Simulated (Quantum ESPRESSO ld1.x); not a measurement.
Values are calculated unless marked as measured or tabulated.
The francium ion Fr+, configuration [Rn]. Code: ld1.x of Quantum ESPRESSO 7.5. Model: non-relativistic Kohn-Sham, revPBE, spin-unpolarised, spherical densities, point nucleus; relativity is left out, which matters for an element this heavy.

Unscreened Slater integrals over Kohn-Sham orbitals (eV).

integral     value
F0(6p,6p)   10.705
F2(6p,6p)   5.8478
F0(6p,6s)   11.423
G1(6p,6s)   7.7395
F0(6p,5d)   13.229
F2(6p,5d)   4.0135
G1(6p,5d)   1.1199
G3(6p,5d)   1.0736
F0(6p,5p)   13.439
F2(6p,5p)   3.4650
G0(6p,5p)  0.57313
G2(6p,5p)  0.78810
F0(6p,5s)   13.509
G1(6p,5s)  0.79645
F0(6s,6s)   12.355
F0(6s,5d)   14.933
G2(6s,5d)   1.7802
F0(6s,5p)   15.230
G1(6s,5p)   1.0340
F0(6s,5s)   15.326
G0(6s,5s)  0.70591
F0(5d,5d)   23.980
F2(5d,5d)   12.727
F4(5d,5d)   8.6295
F0(5d,5p)   25.582
F2(5d,5p)   13.502
G1(5d,5p)   17.048
G3(5d,5p)   10.735
F0(5d,5s)   26.120
G2(5d,5s)   13.009
F0(5p,5p)   27.607
F2(5p,5p)   14.963
F0(5p,5s)   28.311
G1(5p,5s)   19.697
F0(5s,5s)   29.084

Time and hardware: the run behind this took 0.68 s of wall time on one thread (processor not recorded).
